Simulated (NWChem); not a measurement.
Molecule: BPH6; SMILES of its parts B.P

```xyz
8

B      0.0000     0.0000    -1.3637
H      0.7627     0.9071    -1.6541
H      0.4043    -1.1141    -1.6541
H     -1.1670     0.2069    -1.6541
P      0.0000     0.0000     0.5579
H      1.2305    -0.2182     1.2255
H     -0.8042    -0.9566     1.2255
H     -0.4263     1.1748     1.2255
```
Atoms are numbered in this order, from 1.

All runs: NWChem. Pople sets run with spherical d functions. The geometry was optimised at PBE0/def2-SVP. Level: PBE0/6-31+G*; rows give the wavelength of the field.

```json
[
 {"field": "static", "isotropic polarisability (bohr³)": "42.9", "anisotropy (bohr³)": "14.6"},
 {"field": "1065 nm", "isotropic polarisability (bohr³)": "43.4", "anisotropy (bohr³)": "14.9"},
 {"field": "589 nm", "isotropic polarisability (bohr³)": "44.5", "anisotropy (bohr³)": "15.8"},
 {"field": "400 nm", "isotropic polarisability (bohr³)": "___", "anisotropy (bohr³)": "___"}
]
```

**Question.** What belongs in the gaps?

**Answer.** 
- 400 nm, isotropic polarisability (bohr³): 46.5
- 400 nm, anisotropy (bohr³): 17.4
